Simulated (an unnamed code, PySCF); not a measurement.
Ga(H)2(OH)(MeCN) (C2H6GaNO), SMILES CC#N.[OH][GaH2] (of its parts, which are bonded in the computed structure), neutral, multiplicity 1. Atoms are numbered in the order given.

```xyz
11

Ga    -1.1922     0.2226     0.1429
H     -1.5469    -0.8194     1.2619
H     -1.7912     0.2188    -1.3169
O     -0.6590     1.8219     0.8083
H     -0.6637     2.5167     0.1440
C      3.2315    -1.4473    -0.6179
C      1.8736    -0.9702    -0.4635
N      0.7950    -0.5865    -0.3349
H      3.9312    -0.7158    -0.1890
H      3.4624    -1.5852    -1.6837
H      3.3509    -2.4073    -0.0959
```
Charge 0, spin multiplicity 1.

Geometry: PBE0-D3(BJ)/def2-SVP. The structure was generated by enumeration; whether it is a known compound was not checked.

Two levels are set side by side: PBE-D3(BJ)/def2-SVP (unnamed code) and PBE0-D3(BJ)/def2-SVP (unnamed code). Each level has its own optimised geometry; the coordinates shown are those of the second. Frequencies come from the Hessian of PySCF at each geometry. Differences are taken from unrounded values.

| quantity | PBE0-D3(BJ) |
|---|---|
| mean bond length (Å) | 1.402 |
| bond Ga1–O4 (Å) | 1.812 |
| bond Ga1–N8 (Å) | 2.198 |
| bond C6–C7 (Å) | 1.448 |
| bond C7–N8 (Å) | 1.152 |
| bond Ga1–H2 (Å) | 1.570 |
| bond Ga1–H3 (Å) | 1.578 |
| bond O4–H5 (Å) | 0.961 |
| bond C6–H9 (Å) | 1.099 |
| bond C6–H10 (Å) | 1.099 |
| bond C6–H11 (Å) | 1.099 |
| highest harmonic wavenumber (cm⁻¹) | 3923 |
| mean harmonic wavenumber (cm⁻¹) | 1204 |
| zero-point energy (kcal/mol) | 46.49 |

### Question
What does PBE-D3(BJ) give, and how far is it from PBE0-D3(BJ)? (Estimate from the structure and the level; the computed values follow.)

### Answer

```csv
quantity,PBE-D3(BJ),PBE-D3(BJ) minus PBE0-D3(BJ)
mean bond length (Å),1.413,0.011
bond Ga1–O4 (Å),1.832,0.020
bond Ga1–N8 (Å),2.217,0.019
bond C6–C7 (Å),1.452,0.004
bond C7–N8 (Å),1.166,0.014
bond Ga1–H2 (Å),1.578,0.009
bond Ga1–H3 (Å),1.587,0.009
bond O4–H5 (Å),0.974,0.012
bond C6–H9 (Å),1.108,0.009
bond C6–H10 (Å),1.108,0.009
bond C6–H11 (Å),1.108,0.009
highest harmonic wavenumber (cm⁻¹),3742,-181
mean harmonic wavenumber (cm⁻¹),1161,-44
zero-point energy (kcal/mol),44.80,-1.69
```

GGA bonds tend to be longer and softer than those of functionals with exact exchange. Differences between two approximate levels are no errors against the true value.
